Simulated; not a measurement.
Two isomers of C3H6OSi: A = `O=C1CC[SiH2]1`, B = `C#COC[SiH3]`.

Isolated molecules relaxed with PBE0-D4/def2-TZVP; ΔE leaves out vibrations. CCSD(T)/CBS is the MP2 limit (def2-TZVPP, def2-QZVPP) plus CCSD(T) − MP2 in def2-TZVPP, frozen cores. Functionals use def2-TZVPP. B3LYP here is the variant with VWN-RPA as its local correlation; programs differ in this. One conformer a species, not always the lowest.

Which is lower in electronic energy at CCSD(T)/CBS, and by how much? (Estimate.)

Computed: A, by 48.3 kcal/mol.

Give E(B) − E(A) in kcal/mol with B3LYP, HF/def2-TZVPP, B2PLYP, PBE0-D4, CCSD(T)/def2-SVP, MP2/def2-TZVPP, BLYP-D4. (Estimate.)

Computed: B3LYP 46.2, HF/def2-TZVPP 43.0, B2PLYP 46.7, PBE0-D4 53.2, CCSD(T)/def2-SVP 48.9, MP2/def2-TZVPP 48.4, BLYP-D4 45.9. None reverses the order clearly.

Does the order hold for the free energy at 298.15 K (harmonic terms from PBE0-D4)? (Best estimate.)

The calculation gave: Yes: G(B) − G(A) = +44.2 kcal/mol, for one conformer each. Modes under 60 cm⁻¹, often nearly free rotors, make the harmonic entropy too high.

Largest T1 diagnostic: 0.015.

In def2-TZVPP, CCSD(T) changes the Hartree–Fock value by +5.3 kcal/mol (the triples alone add +0.5 kcal/mol) and MP2 changes it by +5.4 kcal/mol. From BLYP to BHLYP (50 % exact exchange), in def2-TZVPP and without D4, E(B) − E(A) moves by +1.7 kcal/mol.

Wall times of runs on species here (11 atoms): BLYP-D4/def2-TZVPP single point (2 runs), 1.5 to 2.1 s each; CCSD(T)/def2-SVP single point (2 runs), 3.5 to 4.3 s each; PBE0-D4/def2-TZVP relaxation (2 runs), 22 to 52 s each; PBE0-D4/def2-TZVP vibrational analysis (2 runs), 2.2 to 2.4 min each. They ran on 4 threads of Arm Neoverse V2 or virtual AMD Turin. The hosts were shared, so the times are rough. The program was a development build.
